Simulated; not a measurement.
Polarisabilities and homonuclear dispersion coefficients (atomic units). Level of theory: scalar-relativistic Kohn-Sham, LDA (Slater exchange, VWN5 correlation), spin-unpolarised, spherical densities, finite nucleus; Fermi nuclear charge, rms radius of each element as measured or else 0.836 A^(1/3) + 0.57 fm (a radial shooting solver on a logarithmic mesh with Libxc functionals). Response by self-consistent Sternheimer equations with the Hartree and adiabatic LDA kernel, the relativistic mass of each level held fixed and spin-orbit coupling left out. For heavy and open-shell atoms this level of theory can miss by tens of per cent. "Uncoupled" leaves out the induced potential. Quadrupole and octupole values are given only where no p, d or f shell is open.

Lr+: configuration [Rn] 5f14 7s2; alpha1 (bohr^3) 45.86; alpha1, uncoupled 79.45; alpha2 (bohr^5) 640.2; alpha3 (bohr^7) 6277; C6 466.7; C8 26770
Br3+: configuration [Ar] 3d10 4s2 4p2; alpha1 (bohr^3) 5.914; alpha1, uncoupled 9.540; C6 22.43
Db+: configuration [Rn] 5f14 6d2 7s2; alpha1 (bohr^3) 39.67; alpha1, uncoupled 74.28; C6 423.6
Rn: configuration [Rn]; alpha1 (bohr^3) 35.61; alpha1, uncoupled 60.11; alpha2 (bohr^5) 305.0; alpha3 (bohr^7) 5695; C6 440.1; C8 19480; recommended alpha1 35 +/- 2
Pd: configuration [Kr] 4d10; alpha1 (bohr^3) 30.04; alpha1, uncoupled 49.45; alpha2 (bohr^5) 607.2; alpha3 (bohr^7) 5480; C6 218.6; C8 9467; recommended alpha1 26.14 +/- 0.1
B2+: configuration [He] 2s1; alpha1 (bohr^3) 6.280; alpha1, uncoupled 8.315; alpha2 (bohr^5) 8.143; alpha3 (bohr^7) 36.02; C6 8.003; C8 81.26

Recommended values: Schwerdtfeger and Nagle, table of static dipole polarisabilities (2023 update), measured or computed.

Beside tabulated values, note that spin-unpolarised runs miss the spin-polarisation part of the exchange energy of open shells.

Timing: 6 timed runs behind this needed 0.11 to 1.4 s of wall time each (median 0.95 s), on one thread (processor not recorded).
